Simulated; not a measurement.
Species: neutral copernicium. Configuration: [Hg] 5f14 6p5 6d10 7s2 7p1 (a chosen configuration; the ground configuration is not known).

Method: Dirac Kohn-Sham, LDA (Slater exchange, Perdew-Wang correlation), spin-unpolarised, spherical densities, point nucleus; open shells fill j = l - 1/2 first; computed with a radial shooting solver on a logarithmic mesh with Libxc functionals.

Energy parts (hartree):
| part | energy |
|---|---|
| total | -47498.9099 |
| kinetic | 69553.2815 |
| electron-nucleus | -133266.9833 |
| Hartree | 16897.2019 |
| exchange-correlation | -682.4101 |

Orbitals (lengths in bohr, moments of r in powers of bohr; r(max) is where P^2 peaks; r(90%) holds 90 % of the orbital's charge):
orbital  occ.  eigenvalue (hartree)      <r^2>  r(90%)    r(max)
1s1/2       2             -7086.210  0.0001387  0.0186  0.005193
2s1/2       2             -1440.250   0.001974  0.0648   0.03438
2p1/2       2             -1394.630   0.001281  0.0548   0.02250
2p3/2       4             -994.2110   0.002434  0.0728   0.03459
3s1/2       2             -385.3413    0.01311   0.158   0.09926
3p1/2       2             -365.2429    0.01151   0.151   0.09055
3p3/2       4             -268.3976    0.01752   0.184    0.1140
3d3/2       4             -240.3583    0.01281   0.163   0.08611
3d5/2       6             -223.9226    0.01433   0.171   0.09181
4s1/2       2             -109.8870    0.05910   0.328    0.2201
4p1/2       2             -100.4819    0.05762   0.326    0.2150
4p3/2       4             -72.90061    0.08190   0.387    0.2580
4d3/2       4             -59.28682    0.07770   0.383    0.2439
4d5/2       6             -54.86658    0.08455   0.399    0.2549
4f5/2       6             -36.98446    0.07239   0.381    0.2081
4f7/2       8             -35.68459    0.07539   0.389    0.2128
5s1/2       2             -28.49714     0.2285   0.636    0.4385
5p1/2       2             -24.38233     0.2383   0.653    0.4436
5p3/2       4             -16.45904     0.3357   0.774    0.5246
5d3/2       4             -10.76504     0.3791   0.834    0.5422
5d5/2       6              -9.65342     0.4135   0.871    0.5649
6s1/2       2              -5.20040     0.9500    1.30    0.8699
6p1/2       2              -3.73963      1.092    1.40    0.9156
5f5/2       6              -2.94817     0.5731    1.06    0.6084
5f7/2       8              -2.71508     0.6012    1.08    0.6210
6p3/2       3              -2.08424      1.672    1.74     1.110
6d3/2       4              -0.49323      2.991    2.42     1.328
7s1/2       2              -0.42085      6.292    3.45     2.016
6d5/2       6              -0.36491      3.547    2.65     1.411
7p1/2       1              -0.14837      10.96    4.68     2.436
7p3/2       0              -0.04556      25.18    7.22     3.482

The highest occupied level is 7p1/2 at -4.037 eV. Summed over all electrons, <r^2> = 83.10 bohr^2, which gives a Langevin (diamagnetic) susceptibility term of -65.8 x 10^-6 cm^3/mol. The density falls to 0.001 e/bohr^3 at r = 4.45 bohr.

The run behind this took 0.35 s of wall time on one thread (processor not recorded).
